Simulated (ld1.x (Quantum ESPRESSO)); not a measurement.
# tungsten (W): PAW pseudisation with LDA (PZ), scalar-relativistic reference atom.

ld1.x (Quantum ESPRESSO) 7.5 input, shortened:

```
&input
   title='W', zed=74., rel=1, dft='PZ', iswitch=3,
   config='[Xe] 4f14 5d4 6s0 6p0'
 /
 &inputp
   pseudotype=3, lpaw=.true., tm=.true., lloc=-2, rcloc=2.00,
   nlcc=.false.,
   which_augfun='PSQ', rmatch_augfun=1.45
 /
6
5S  1  0   2.00   0.00  1.35  1.45  0.0
6S  2  0   0.00   0.00  1.35  1.45  0.0
5P  2  1   6.00   0.00  2.30  2.50  0.0
6P  3  1   0.00   0.00  2.30  2.50  0.0
5D  3  2   4.00   0.00  1.80  1.95  0.0
5D  3  2   0.00  -0.50  1.80  1.95  0.0
 &test
   configts(1)='5s2 5p6 5d4 6s0 6p0'
 /
```

All-electron outer shells of the reference configuration (LDA (PZ), scalar-relativistic, ld1.x):

```csv
shell,level (eV),outermost node (bohr),outermost maximum (bohr)
5s,-95.50,0.53,0.96
5p,-59.58,0.57,1.09
4f,-49.69,–,0.43
5d,-20.20,0.63,1.49
6s,-19.64,1.27,2.48
6p,-13.17,1.51,3.07
```

Does the generator finish with these settings?

No. ld1.x (Quantum ESPRESSO) 7.5 stopped with "find_q: problem finding q": no Bessel wave vectors were found for the pseudised augmentation function at its matching radius.

Time and hardware: the calculation behind this lasted 0.23 s of wall time on one thread (processor not recorded).
